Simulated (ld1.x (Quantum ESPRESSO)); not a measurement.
# neptunium, TM: configuration errors across variants

ld1.x (Quantum ESPRESSO) 7.5 input, shortened:

```
&input
   title='Np', zed=93., rel=1, dft='PBE', iswitch=3,
   config='[Rn] 5f4 6d1 7s2 7p0'
 /
 &inputp
   pseudotype=2, tm=.true., lloc=1,
   nlcc=.false.
 /
4
7S  1  0   2.00   0.00  3.10  3.10  0.0
6D  3  2   1.00   0.00  3.15  3.15  0.0
5F  4  3   4.00   0.00  1.10  1.10  0.0
7P  2  1   0.00   0.00  4.00  4.00  0.0
 &test
   configts(1)='5f4 6d1 7s2 7p0'
 /
```

All-electron excitation energies from the reference (eV): (1) 5f4 6d1 7s1 7p0 6.817; (2) 5f4 6d1 7s0 7p0 19.071; (3) 5f4 6d0 7s0 7p0 37.419; (4) 5f3 6d0 7s0 7p0 71.622; (5) 5f4 6d2 7s0 7p0 8.466; (6) 5f5 6d1 7s0 7p0 7.314.

Tests that are not counted but printed errors over 1 eV. “base”: 5f5 6d0 7s2 7p0 (solver errors, printed error -280 eV). “wave 5f (bound): rc 1.10 bohr becomes 5f (bound): rc 1.20 bohr”: 5f5 6d0 7s2 7p0 (solver errors, printed error -280 eV).

4 further variants failed, have other tests or another functional or relativity, and are left out.

Errors AE − PS in meV (a dash: test not solved or not reliable):

```tsv
change	(1)	(2)	(3)	(4)	(5)	(6)	bound ghosts
base	+6.3	+125	+441	-906	+42	-690	none
wave 6d (bound): rc 3.15 bohr becomes 6d (bound): rc 4.26 bohr	+5.9	+119	+474	-812	+51	-692	none
wave 5f (bound): rc 1.10 bohr becomes 5f (bound): rc 1.20 bohr	+6.3	+125	+441	-906	+42	-687	none
```

**Question.** Give the same row for: wave 7p (bound): rc 4.00 bohr becomes 7p (bound): rc 5.74 bohr.

**Answer.** +5.7, +121, +442, -893, +42, -685; bound ghosts: none. Not counted: 5f5 6d0 7s2 7p0 (solver errors, printed error -280 eV).

Time and hardware: 4 timed runs behind this took 1.9 to 2.1 s of wall time each, on one thread (processor not recorded).
